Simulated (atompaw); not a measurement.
## What one change does to a pseudopotential (Fm (Z = 100), PAW (atompaw))

atompaw 4.2.0.5 input, output lines left out:

```
Fm 100
LDA-PW scalarrelativistic loggrid 2001 logderivrange -8 5 326
7 7 6 5 0 0
7 0 0.5
7 1 0
6 2 1
5 3 11
0 0 0
c
c
c
c
c
v
v
c
c
c
c
v
v
c
c
c
v
c
c
3
2.95 2.80 2.40 2.85
n
n
y
-0.1
n
y
0.5
n
custom rrkj gramschmidtortho besselshape
4 0 troulliermartins
2.25
2.95
2.90
2.95
2.95
2.95
2.95
```

Change: local potential troulliermartins scheme with l = 4 at 0 Ry, radius 2.02 bohr.

Cutoffs: the cutoffs (Ry, on a coarse ladder) from which the occupation-weighted sum of valence levels, in a spherical-Bessel basis at the reference potential, stays within 10 and 1 mRy of its value at 400 Ry; they do not see the model core or the augmentation charge, which bear on the density cutoff.

Q: What does the change do?

A: The potential gets neither clearly harder nor softer (12 Ry and 18 Ry → 12 Ry and 18 Ry); a bound ghost appears in s, which as a rule spoils a file; the range in which the s phases agree narrows (upper end 0.6 → -0.6). A state that the projectors do not describe sees the local part alone, so a deeper or shallower local part can create or remove a ghost.

```csv
quantity,base,changed
"cutoff, loose",12 Ry,12 Ry
"cutoff, tight",18 Ry,18 Ry
bound ghosts,none,s
s: phases at 2.95 bohr within 0.05 rad from the reference energy up to (Ry; the scan ends near 5),0.6,-0.6
p: phases at 2.95 bohr within 0.05 rad from the reference energy up to (Ry; the scan ends near 5),0.2,0.0
d: phases at 2.95 bohr within 0.05 rad from the reference energy up to (Ry; the scan ends near 5),2.4,2.2
f: phases at 2.95 bohr within 0.05 rad from the reference energy up to (Ry; the scan ends near 5),1.0,0.9
lowest overlap eigenvalue by channel,"s 0.30, p 0.68, d 0.76, f 1.00","s 0.28, p 0.68, d 0.76, f 1.00"
```

 A true bound ghost makes a file unfit for plane-wave use even where its test errors are small: the radial tests pick states by their node count and pass the ghost by. The cutoffs see the waves, projectors and local potential, not the compensation charge or the core.

Run times: two timed runs behind this took 22 s of wall time each, on one thread (processor not recorded).
